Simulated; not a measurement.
The same atomization along the group C, Si, Ge, Sn.

Computed with an electronic-structure code on PBE0-D4/def2-TZVP structures; ΔE is electronic, products minus reactants. CCSD(T)/CBS adds triple-zeta CCSD(T) − MP2 to the extrapolated MP2 energy (def2 sets, frozen cores). This one scheme is used for every species, atoms too. Functionals use def2-TZVPP. No spin–orbit coupling; open shells (•) take unrestricted orbitals. Spin–orbit coupling would lower the free atoms: a little for C, F, Si; clearly for Br, Ge; strongly for Sn. def2 core potentials past Kr. Bonds to Br, Ge, Sn are less sure, by a few kJ/mol each and by 10 to 20 or more in all where they break to atoms, as the def2 sets lack core-valence functions. Scalar relativity is left out up to krypton.

```
                                  reaction  MP2/CBS(def2) (kJ/mol)  revPBE-D4 (kJ/mol)  CCSD(T)/CBS(def2) (kJ/mol)
            `FC(F)(F)Br` → Br• + 3 F• + C•                    1873                1784                        1759
        `F[Si](F)(F)Br` → Br• + 3 F• + Si•                    2269                2068                        2147
`[F][Ge]([F])([F])[Br]` → Br• + 3 F• + Ge•                    1871                1712                        1760
`[F][Sn]([F])([F])[Br]` → Br• + 3 F• + Sn•                    1716                1562                        1623
```

Largest T1 diagnostic: 0.013, for `[F][Sn]([F])([F])[Br]`.

For atomizations the MP2-based limit and the directly extrapolated one differ by several kJ/mol either way, and by 10 to 25 for some Ge, Se and Sn compounds, so smaller differences from it don't rank the levels.

Wall times of runs on species here (5 atoms): revPBE-D4/def2-TZVPP single point (4 runs), 0.95 to 2.3 s each; PBE0-D4/def2-TZVPP single point (4 runs), 1.4 to 4.7 s each; PBE0-D4/def2-TZVP relaxation (4 runs), 11 to 36 s each; CCSD(T)/def2-TZVPP single point (4 runs), 18 s to 2.6 min each. They ran on 2 to 4 threads of Arm Neoverse V1 or Arm Neoverse V2 (where recorded). Some hosts were shared with other jobs. The program was a development build.
